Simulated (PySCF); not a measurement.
Estimate the missing entries of this data sheet.

Compound: C6H8S.
Structure used (GFN2-xTB), in Å, numbered top down from 1:
```
atom  x, y, z in Å
C1     2.792    0.236   -1.143
C2     1.766    0.190   -0.529
C3     0.507    0.140    0.185
C4    -0.390   -1.012   -0.283
C5    -1.729   -0.809    0.405
S6    -2.024    1.001    0.447
C7    -0.313    1.408   -0.051
H8     3.701    0.272   -1.665
H9     0.706    0.029    1.257
H10    0.039   -1.983   -0.030
H11   -0.508   -0.956   -1.367
H12   -1.712   -1.165    1.436
H13   -2.555   -1.278   -0.125
H14    0.032    2.254    0.539
H15   -0.318    1.680   -1.108
```

```json
{"property": "point group of the GFN2-xTB geometry", "level": "GFN2-xTB", "value": "?"}
{"property": "rotational constants A, B, C of the GFN2-xTB geometry", "level": "GFN2-xTB", "value": "5.426, 1.411, 1.177 GHz"}
{"property": "dipole moment", "level": "B3LYP/def2-SVPD", "value": "?"}
{"property": "HOMO energy", "level": "B3LYP/def2-SVPD", "value": "-6.12 eV"}
{"property": "LUMO energy", "level": "B3LYP/def2-SVPD", "value": "0.08 eV"}
{"property": "lowest singlet excitation", "level": "TDDFT B3LYP/def2-SVPD", "value": "4.99 eV (249 nm, f = 0.000)"}
{"property": "strongest line among the 8 lowest singlet transitions", "level": "TDDFT B3LYP/def2-SVPD", "value": "?"}
{"property": "lowest triplet excitation (Tamm–Dancoff)", "level": "TDA B3LYP/def2-SVPD", "value": "?"}
{"property": "static isotropic polarisability", "level": "B3LYP/def2-SVPD", "value": "87.9 au"}
{"property": "electronic spatial extent ⟨r²⟩ about the centre of nuclear charge", "level": "B3LYP/def2-SVPD", "value": "?"}
{"property": "13C chemical shifts (computed TMS as zero) by class", "level": "GIAO PBE0/pcSseg-1", "value": "88.7 (C2), 76.6 (C1), 42.5 (C7), 41.6 (C4), 36.5 (C3), 36.2 (C5) ppm"}
{"property": "1H chemical shifts (computed TMS as zero) by class", "level": "GIAO PBE0/pcSseg-1", "value": "3.01 (H14), 2.97 (H12), 2.92 (H15), 2.86 (H13), 2.58 (H9), 2.26 (H10), 1.72 (H11), 1.55 (H8) ppm"}
{"property": "isotropic shieldings of nuclei other than C and H, by class", "level": "GIAO PBE0/pcSseg-1", "value": "520 (S6) ppm"}
```

Gas-phase values; electronic properties from PySCF, density fitting. Isolated species at its GFN2-xTB geometry (one conformer only).

(1) What is the strongest line among the 8 lowest singlet transitions?

(2) The electronic spatial extent ⟨r²⟩ about the centre of nuclear charge?

(3) What is the dipole moment?

(4) The lowest triplet excitation (Tamm–Dancoff)?

(5) The point group of the GFN2-xTB geometry?

Answers

(1) S4 at 6.09 eV (203 nm, f = 0.020).

(2) 990 bohr².

(3) 1.56 D.

(4) 4.59 eV.

(5) C1.

The rotational constants make it an asymmetric top with κ = (2B − A − C)/(A − C) = -0.89, nearer the prolate limit (−1). The polarisability is 13.02 Å³ as a volume (1 au = 0.148185 Å³), or 1.46 au for each of the 60 electrons. In atomic units the dipole is 0.61 e·bohr (1 au = 2.5417 D). With B = h/(8π²I), that is 505.379 GHz u Å² over I, the principal moments of inertia are 93.1, 358.1 and 429.2 u Å² (most abundant isotopes); the inertial defect Ic − Ia − Ib is -22.0 u Å² (zero for a rigid planar frame, negative otherwise). The vertical singlet–triplet gap S1 − T1 is 0.40 eV (TDDFT singlet less Tamm–Dancoff triplet; S1: HOMO→LUMO, weight 0.89; T1: HOMO→LUMO, weight 0.84). A dipole of 1.56 D is allowed in C1, and pure rotational transitions are dipole-allowed.

Wall-clock times with 15 atoms in the input: PBE0/pcSseg-1 NMR shielding, 20 s; TDDFT B3LYP/def2-SVPD, 29 s. They ran on one thread (processor not recorded). This isn't a like-for-like benchmark.
